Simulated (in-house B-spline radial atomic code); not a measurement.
## Ionising Ra II (Ra+) with different functionals

Computed with a radial B-spline atomic code at the basis-set limit: scalar-relativistic (spin-free X2C) Hamiltonian, Fermi nucleus of rms radius 5.7211 fm, spin-polarised at highest spin, spherical fractional occupations for the functionals, the average over the highest-spin determinants for Hartree-Fock. The ionisation energy is the difference of two self-consistent energies, [Rn] 7s1 → [Xe] 4f14 5d10 6s2 6p6, without Breit or QED terms; ε is the level of the shell that loses the electron (its least bound occupied spin orbital). There is no spin-orbit coupling in this Hamiltonian.

```json
{"method": "Hartree-Fock", "rung": "Hartree-Fock", "ΔSCF (eV)": "9.44", "-ε(7s) (eV)": "9.49"}
{"method": "HF fractional", "rung": "Hartree-Fock", "ΔSCF (eV)": "9.44", "-ε(7s) (eV)": "9.49"}
{"method": "LDA VWN5", "rung": "LDA", "ΔSCF (eV)": "10.46", "-ε(7s) (eV)": "8.16"}
{"method": "LDA PW92", "rung": "LDA", "ΔSCF (eV)": "?", "-ε(7s) (eV)": "?"}
{"method": "LDA exchange-only", "rung": "LDA", "ΔSCF (eV)": "9.78", "-ε(7s) (eV)": "7.54"}
{"method": "PBE", "rung": "GGA", "ΔSCF (eV)": "10.26", "-ε(7s) (eV)": "7.95"}
{"method": "PBEsol", "rung": "GGA", "ΔSCF (eV)": "10.22", "-ε(7s) (eV)": "8.00"}
{"method": "BLYP", "rung": "GGA", "ΔSCF (eV)": "10.27", "-ε(7s) (eV)": "7.87"}
{"method": "RPBE", "rung": "GGA", "ΔSCF (eV)": "10.17", "-ε(7s) (eV)": "7.87"}
{"method": "PW91", "rung": "GGA", "ΔSCF (eV)": "10.30", "-ε(7s) (eV)": "8.01"}
{"method": "BP86", "rung": "GGA", "ΔSCF (eV)": "?", "-ε(7s) (eV)": "?"}
{"method": "AM05", "rung": "GGA", "ΔSCF (eV)": "10.19", "-ε(7s) (eV)": "7.98"}
{"method": "OLYP", "rung": "GGA", "ΔSCF (eV)": "10.01", "-ε(7s) (eV)": "7.65"}
{"method": "TPSS", "rung": "meta-GGA", "ΔSCF (eV)": "9.96", "-ε(7s) (eV)": "7.79"}
{"method": "SCAN", "rung": "meta-GGA", "ΔSCF (eV)": "10.01", "-ε(7s) (eV)": "8.14"}
{"method": "r2SCAN", "rung": "meta-GGA", "ΔSCF (eV)": "9.94", "-ε(7s) (eV)": "8.03"}
{"method": "revTPSS", "rung": "meta-GGA", "ΔSCF (eV)": "9.90", "-ε(7s) (eV)": "7.79"}
{"method": "PBE0", "rung": "global hybrid", "ΔSCF (eV)": "10.13", "-ε(7s) (eV)": "8.45"}
{"method": "B3LYP", "rung": "global hybrid", "ΔSCF (eV)": "10.31", "-ε(7s) (eV)": "8.41"}
{"method": "TPSSh", "rung": "global hybrid", "ΔSCF (eV)": "9.93", "-ε(7s) (eV)": "8.00"}
{"method": "M06-2X", "rung": "global hybrid", "ΔSCF (eV)": "10.05", "-ε(7s) (eV)": "8.96"}
{"method": "BHandHLYP", "rung": "global hybrid", "ΔSCF (eV)": "10.06", "-ε(7s) (eV)": "8.86"}
{"method": "r2SCAN0", "rung": "global hybrid", "ΔSCF (eV)": "9.98", "-ε(7s) (eV)": "8.55"}
{"method": "B97-1", "rung": "global hybrid", "ΔSCF (eV)": "9.91", "-ε(7s) (eV)": "8.12"}
{"method": "HSE06", "rung": "range-separated hybrid", "ΔSCF (eV)": "10.16", "-ε(7s) (eV)": "8.16"}
{"method": "wB97X", "rung": "range-separated hybrid", "ΔSCF (eV)": "9.79", "-ε(7s) (eV)": "9.76"}
{"method": "CAM-B3LYP", "rung": "range-separated hybrid", "ΔSCF (eV)": "10.22", "-ε(7s) (eV)": "9.32"}
{"method": "LC-wPBE", "rung": "range-separated hybrid", "ΔSCF (eV)": "9.91", "-ε(7s) (eV)": "10.05"}
```

What does LDA PW92 give?

ΔSCF 10.45 eV, and -ε(7s) = 8.15 eV.

What does BP86 give?

ΔSCF 10.34 eV, and -ε(7s) = 8.14 eV.

Among the functionals, which spreads more, the ΔSCF values or the orbital energies?

The orbital energies: ΔSCF values span about 0.68 eV and the orbital energies 2.50 eV.

How do they compare with the NIST value?

NIST lists 10.147 eV (measured, ground level to ground level). Errors run from -0.71 to +0.31 eV; HSE06 is closest (+0.01 eV), but part of that can be cancellation, since the calculations leave out Breit-QED terms. Hartree-Fock also lacks correlation.

Cost: 28 timed runs behind this needed 0.39 to 5.1 s of wall time each (median 0.61 s), on one thread (processor not recorded).
